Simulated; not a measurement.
Molecule: C3H10BO, charge 1, multiplicity 1. SMILES: C[OH+]B(C)C

Atoms: C1, O2, B3, C4, C5, H6, H7, H8, H9, H10, H11, H12, H13, H14, H15. Bonds: C1-O2, C1-H6, C1-H7, C1-H8, O2-B3, O2-H9, B3-C4, B3-C5, C4-H10, C4-H11, C4-H12, C5-H13, C5-H14, C5-H15.

Bond lengths (Å) and angles (degrees) optimised at HF/3-21G with the program; HF/6-31G* with the program; B3LYP/6-31G* with the program, each started from the B3LYP-D3(BJ)/def2-TZVP structure of the last column. A row stands for all coordinates that are equal there; 11 of 35 kinds are shown. 6-31G* holds six Cartesian d functions.

```tsv
coordinate	HF/3-21G	HF/6-31G*	B3LYP/6-31G*	B3LYP-D3(BJ)/def2-TZVP
C1-O2	1.519	1.485	1.494	1.492
C1-H6	1.073	1.073	1.086	1.082
C1-H7	1.075	1.076	1.089	1.085
O2-B3	1.493	1.473	1.479	1.471
O2-H9	0.973	0.957	0.978	0.971
B3-C4	1.555	1.558	1.548	1.539
C4-H10	1.090	1.087	1.099	1.095
C4-H11	1.084	1.083	1.093	1.089
C1-O2-B3	129.4	130.0	130.9	129.6
O2-B3-C4	116.2	116.0	116.2	116.0
O2-B3-C5	114.2	114.2	113.3	113.6
```

Mean signed difference of all 14 bond lengths from B3LYP-D3(BJ)/def2-TZVP: HF/3-21G 0.002 Å, HF/6-31G* -0.004 Å, B3LYP/6-31G* 0.005 Å.
